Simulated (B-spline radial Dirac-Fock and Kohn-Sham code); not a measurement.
**Relativistic shifts of the levels of Lr**

System: atomic lawrencium in the configuration 1s2 2s2 2p6 3s2 3p6 3d10 4s2 4p6 4d10 4f14 5s2 5p6 5d10 5f14 6s2 6p6 7s2 7p1.

Both columns are ΔSCF binding energies of the configuration average from a radial B-spline solver: non-relativistic Hartree-Fock with a point nucleus, and Dirac-Fock with a finite nucleus and the Coulomb interaction alone, averaged over the two j levels with weights 2j+1.

```csv
shell,Hartree-Fock (eV),Dirac-Fock (eV),shift (eV),shift (%)
1s,127688.9,154068.9,+26379.91,+20.66
2s,22809.4,30263.7,+7454.26,+32.68
2p,22124.3,24726.6,+2602.30,+11.76
3s,6022.8,7978.0,+1955.24,+32.46
3p,5680.3,6438.6,+758.32,+13.35
3d,5046.8,5017.1,-29.76,-0.59
4s,1642.6,2201.9,+559.28,+34.05
4p,1476.9,1687.9,+211.07,+14.29
4d,1168.3,1157.5,-10.84,-0.93
4f,735.5,675.1,-60.46,-8.22
5s,381.3,529.7,+148.44,+38.93
5p,311.0,360.4,+49.46,+15.90
5d,185.2,176.8,-8.36,-4.52
5f,32.00,18.04,-13.96,-43.62
6s,57.41,83.07,+25.65,+44.68
6p,35.02,39.60,+4.58,+13.09
7s,6.33,8.01,+1.69,+26.66
7p,4.02,3.74,-0.28,-6.97
```

Relativity binds 1s, 2s, 2p, 3s, 3p, 4s, 4p, 5s, 5p, 6s, 6p, 7s more strongly, among those listed most of all 6s in relative terms, and 3d, 4d, 4f, 5d, 5f, 7p more weakly.

Values without a named source are computed, but for edge energies of neutral atoms, which are taken from tables.
